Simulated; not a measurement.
C6H10Zr⁺, that is Zr(C5H4Me)H3 with one electron fewer. The state is a doublet with charge 1. Geometry PBE-D4/def2-SVP, that of the neutral singlet; atoms count from 1.

| atom | x (Å) | y (Å) | z (Å) |
| --- | --- | --- | --- |
| Zr1 | -1.541 | 0.005 | -0.652 |
| C2 | 0.868 | -0.143 | -0.036 |
| C3 | 1.859 | -0.647 | -1.043 |
| C4 | 0.470 | 1.219 | 0.153 |
| C5 | -0.497 | 1.259 | 1.203 |
| C6 | -0.698 | -0.070 | 1.672 |
| C7 | 0.141 | -0.937 | 0.907 |
| H8 | 1.633 | -1.687 | -1.347 |
| H9 | 2.883 | -0.638 | -0.612 |
| H10 | 1.877 | -0.011 | -1.950 |
| H11 | 0.849 | 2.078 | -0.412 |
| H12 | -1.023 | 2.152 | 1.564 |
| H13 | -1.396 | -0.373 | 2.462 |
| H14 | 0.221 | -2.025 | 1.016 |
| H15 | -1.373 | -1.783 | -1.190 |
| H16 | -1.138 | 1.238 | -2.005 |
| H17 | -3.135 | 0.362 | 0.270 |

In the def2 sets Zr takes a core potential; there is no spin–orbit coupling.

Question: Estimate the Mulliken populations from the PBE0/def2-TZVP orbitals of the program.

Answer: 
```json
{"atom": "Zr1", "charge (e)": "0.43", "spin (α − β)": "0.12", "d electrons": "2.21"}
{"atom": "C2", "charge (e)": "0.08", "spin (α − β)": "0.36", "d electrons": "–"}
{"atom": "C3", "charge (e)": "-0.40", "spin (α − β)": "0.00", "d electrons": "–"}
{"atom": "C4", "charge (e)": "-0.14", "spin (α − β)": "0.02", "d electrons": "–"}
{"atom": "C5", "charge (e)": "-0.07", "spin (α − β)": "0.11", "d electrons": "–"}
{"atom": "C6", "charge (e)": "-0.06", "spin (α − β)": "0.32", "d electrons": "–"}
{"atom": "C7", "charge (e)": "-0.14", "spin (α − β)": "-0.09", "d electrons": "–"}
{"atom": "H8", "charge (e)": "0.19", "spin (α − β)": "0.01", "d electrons": "–"}
{"atom": "H9", "charge (e)": "0.21", "spin (α − β)": "0.04", "d electrons": "–"}
{"atom": "H10", "charge (e)": "0.19", "spin (α − β)": "0.01", "d electrons": "–"}
{"atom": "H11", "charge (e)": "0.22", "spin (α − β)": "0.00", "d electrons": "–"}
{"atom": "H12", "charge (e)": "0.22", "spin (α − β)": "-0.01", "d electrons": "–"}
{"atom": "H13", "charge (e)": "0.22", "spin (α − β)": "-0.02", "d electrons": "–"}
{"atom": "H14", "charge (e)": "0.22", "spin (α − β)": "0.00", "d electrons": "–"}
{"atom": "H15", "charge (e)": "-0.06", "spin (α − β)": "0.06", "d electrons": "–"}
{"atom": "H16", "charge (e)": "-0.07", "spin (α − β)": "0.01", "d electrons": "–"}
{"atom": "H17", "charge (e)": "-0.05", "spin (α − β)": "0.04", "d electrons": "–"}
```
Mulliken values depend strongly on the basis.

Question: Where does the spin sit?

Answer: Summed by element: Zr 0.12, C 0.72, H 0.15, of 1 unpaired in all. Largest on single atoms: C2 0.36, C6 0.32, Zr1 0.12.

Question: And the Mayer bond orders between heavy atoms (over 0.3)?

Answer: Zr1–C4 0.31 (2.48 Å); Zr1–C5 0.32 (2.47 Å); Zr1–C7 0.31 (2.48 Å); C2–C3 1.05 (1.50 Å); C2–C4 1.08 (1.43 Å); C2–C7 1.13 (1.43 Å); C4–C5 1.35 (1.43 Å); C5–C6 1.11 (1.42 Å); C6–C7 1.31 (1.43 Å).
